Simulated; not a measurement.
A structure relaxed at PBE0-D4/def2-TZVP, charge 0, multiplicity 1:

Cartesian coordinates in Å:
```
C -0.0332 2.2980 1.1031
O 1.0076 1.4417 0.6756
Si 0.8746 0.1147 -0.2382
F 0.3592 0.4634 -1.7119
S -0.5225 -1.2058 0.6394
C -0.7138 -2.3787 -0.7384
H 0.3362 2.8819 1.9467
H -0.3215 2.9798 0.2988
H -0.9140 1.7329 1.4216
H 2.2271 -0.4488 -0.3972
H -1.4222 -3.1353 -0.4039
H -1.1098 -1.8789 -1.6203
H 0.2323 -2.8650 -0.9754
```

Task: Give its formula and SMILES.

Result: C2H7FOSSi, `CO[SiH](F)SC`.

Task: Point group (tolerance 0.08 Å, 0.16 Å for H)?

Result: C1.

Task: Summarise the bond lengths by kind.

Result: 1 × C–O 1.414 Å; 6 × C–H 1.088 to 1.094 Å; 1 × O–Si 1.617 Å; 1 × F–Si 1.600 Å; 1 × S–Si 2.113 Å; 1 × H–Si 1.474 Å; 1 × C–S 1.819 Å.

Computed with an electronic-structure code.

Wall time of a run on this molecule (13 atoms): PBE0-D4/def2-TZVP relaxation, 32 s. It ran on one NVIDIA H100 GPU, with 2 threads of AMD EPYC 7R13. The host and GPU were shared, and the program was a development build.
